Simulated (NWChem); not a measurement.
```tsv
	SMILES	formula	geometry optimised at
A	[F][In]([N]=C=O)[F]	CF2InNO	PBE0/def2-SVP
B	O=C=NBF	CHBFNO	PBE-D3(BJ)/def2-SVP
C	[NH3]->[AuH]	AuNH4	PBE0/def2-SVP
D	CO[Te]F	CH3FOTe	PBE0/def2-SVP
```

Problem. Rank by dipole moment, lowest first, as NWChem gives it at SCAN/def2-SVP; def2 core potentials past Kr. Flexible species stand in one conformer each, which need not be the lowest.

Solution. A (0.25 D), B (0.80 D), D (2.38 D), C (6.04 D)
